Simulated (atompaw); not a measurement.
# Pseudopotential generation for titanium (Ti): PAW (atompaw), LDA (PW92), scalar-relativistic.

Ti, PAW, made with atompaw 4.2.0.5 (LDA (PW92), scalar-relativistic). Core [Ar], reference 3d2 4s1.75 4p0.25. Waves: 4s (bound): rc 2.95 bohr; 4s channel at 4.3 Ry: rc 2.75 bohr; 4p (bound): rc 2.95 bohr; 4p channel at 1.25 Ry: rc 2.95 bohr; 3d (bound): rc 1.95 bohr; 3d channel at 1.35 Ry: rc 1.95 bohr. Local part: vpsmatchnc scheme with l = 3 at 0 Ry, radius 2.70 bohr. Core correction: smooth core density matched at 1.70 bohr. Augmentation charge: besselshape compensation charge, radius 2.80 bohr; PAW radius 2.95 bohr; waves and projectors: custom rrkj vanderbiltortho.

All-electron outer shells of the reference configuration (LDA (PW92), scalar-relativistic, ld1.x):

```
shell  level (eV)  outermost node (bohr)  outermost maximum (bohr)
   3s      -62.62                   0.40                      0.87
   3p      -39.14                   0.37                      0.90
   4s       -4.80                   1.24                      2.88
   3d       -4.79                      –                      0.97
   4p       -1.71                   1.39                      3.80
```

Calculated quality:

```
Cutoffs needed                                           : 21 Ry and 30 Ry (the cutoffs (Ry, on a coarse ladder) from which the occupation-weighted sum of valence levels, in a spherical-Bessel basis at the reference potential, stays within 10 and 1 mRy of its value at 400 Ry)
Ghost test                                               : ghost state, extra bound levels that the all-electron valence spectrum of the same l lacks: s at -24.4 eV; a true bound ghost makes a file unfit for plane-wave use (spherical-Bessel basis up to 400 Ry, 20 bohr box)
Lowest eigenvalue of the overlap operator                : 0.33 (d channel)
Overlap eigenvalues printed by atompaw (projector basis) : 0.135, 0.589, 1.75, 18.9, 22, 158
Share of each valence orbital outside the PAW sphere     : 4s 60 %, 4p 83 %, 3d 9 %
```

Generation and tests took about 7.5 s on one core of a shared server CPU.
